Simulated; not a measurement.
Results of a calculation; reference values are marked as such.
Neutral roentgenium, 111 electrons, occupied as [Rn] 5f12 6d10 7s1 7p2 (a chosen configuration; the ground configuration is not known). Level of theory: Dirac Kohn-Sham, LDA (Slater exchange, Perdew-Wang correlation), spin-unpolarised, spherical densities, point nucleus; open shells fill j = l - 1/2 first (a radial shooting solver on a logarithmic mesh with Libxc functionals).

Unscreened Slater integrals over Kohn-Sham orbitals (cm^-1). Large and small components are both included. Empty in this configuration: 7p3/2.

integral          value
F0(7p1/2,7p1/2)   65571
F0(7p1/2,6d5/2)   79000
G3(7p1/2,6d5/2)   16893
F0(7p1/2,7s1/2)   72950
G1(7p1/2,7s1/2)   46677
F0(7p1/2,6d3/2)   80077
G1(7p1/2,6d3/2)   20028
F0(7p1/2,7p3/2)   52614
G2(7p1/2,7p3/2)   22653
F0(6d5/2,6d5/2)  115770
F2(6d5/2,6d5/2)   61046
F4(6d5/2,6d5/2)   40799
F0(6d5/2,7s1/2)   94683
G2(6d5/2,7s1/2)   33926
F0(6d5/2,6d3/2)  119980
F2(6d5/2,6d3/2)   63196
G2(6d5/2,6d3/2)   62817
G4(6d5/2,6d3/2)   42100
F0(6d5/2,7p3/2)   58009
F2(6d5/2,7p3/2)   16442
G1(6d5/2,7p3/2)  7160.7
G3(6d5/2,7p3/2)  5497.2
F0(7s1/2,7s1/2)   83956
F0(7s1/2,6d3/2)   96638
G2(7s1/2,6d3/2)   29838
F0(7s1/2,7p3/2)   55859
G1(7s1/2,7p3/2)   20857
F0(6d3/2,6d3/2)  124750
F2(6d3/2,6d3/2)   66158
F0(6d3/2,7p3/2)   58399
F2(6d3/2,7p3/2)   15095
G1(6d3/2,7p3/2)  5199.6
G3(6d3/2,7p3/2)  4280.0
F0(7p3/2,7p3/2)   45535
F2(7p3/2,7p3/2)   23687

Run time: the run behind this needed 0.33 s of wall time on one thread (processor not recorded).
